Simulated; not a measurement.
The numbers below are computed, except where a source is named.
Question: Orbital eigenvalues (eV) of the dubnium ion Db3+, [Rn] 5f14 6d2, of relativity; Dirac values are averaged over j with weights 2j + 1. Spin-unpolarised spherical Kohn-Sham, PBE, point nucleus unless stated (finite: rms radius 5.9599 fm), a radial shooting solver on a logarithmic mesh with Libxc functionals. A level marked "c x" has the speed of light scaled by that factor and shares open shells by 2j + 1; other Dirac levels either fill j = l - 1/2 first or share by 2j + 1.

shell       non-rel.
4p           -1536.0
4d           -1232.6
4f           -806.50
5s           -402.25
5p           -334.25
5d           -212.18
6s           -77.866
5f           -62.550
6p           -57.970
6d           -28.726
7s (empty)   -23.085
7p (empty)   -18.320

Give the values at the level "Dirac, c x 3".

Answer: 
shell       Dirac, c x 3  change of magnitude (%)
4p               -1555.8                    +1.29
4d               -1232.5                    -0.01
4f               -800.32                    -0.77
5s               -415.30                    +3.25
5p               -339.19                    +1.48
5d               -211.79                    -0.18
6s               -80.099                    +2.87
5f               -61.202                    -2.15
6p               -58.545                    +0.99
6d               -28.547                    -0.62
7s (empty)       -23.473                    +1.68
7p (empty)       -18.430                    +0.60

Cost: of two timed runs behind this, the shorter needed 0.11 s of wall time and the longer 0.18 s, on one thread (processor not recorded).
